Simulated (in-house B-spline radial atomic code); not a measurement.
Values are calculated unless marked as measured or tabulated.
# Extrapolating the RPA correlation energy in partial waves: the copernicium ion Cn⁷⁺

All-electron RPA on r2SCAN orbitals from a B-spline radial code for spherical atoms, scalar-relativistic (spin-free one-electron X2C), finite nucleus, configuration [Rn] 5f14 6d5, highest spin. The configuration is carried over from the isoelectronic series. Without the two-electron picture change, the correlation of inner shells comes somewhat too large for so heavy an element. With empty states up to angular momentum L the sums are:

```json
{"L": "5", "E_c(L) (hartree)": "-8.556175"}
{"L": "6", "E_c(L) (hartree)": "-9.245598"}
{"L": "7", "E_c(L) (hartree)": "-9.621342"}
{"L": "8", "E_c(L) (hartree)": "-9.839787"}
```

For large l each further wave adds A/(l + 1/2)⁴, because the basis must build the cusp where two electrons meet.

**Question.** Estimate the limit from L = 7 and L = 8.

**Answer.** Wave 8 adds -0.218445, against a sum of (l + 1/2)⁻⁴ of 1.91569e-04, so A = -1140.3. The sum over l > 8 is ζ(4, 9.5) = 4.5445e-04, close to 1/(3 × 9³) = 4.5725e-04. The tail is -0.518213 and the limit -10.35800 hartree.

**Question.** How good is the estimate?

**Answer.** A run to L = 11 sums to -10.10253 and extrapolates to -10.27626 hartree, 19.86 millihartree from the run before, so it has not settled and is itself too deep. The estimate differs from that by -81.74 millihartree, while the bare sum at L = 8 misses 436.5 millihartree (4.2 %).

Timing: 7 timed runs behind this needed 9.6 to 18 s of wall time each (median 14 s), on one thread (processor not recorded).
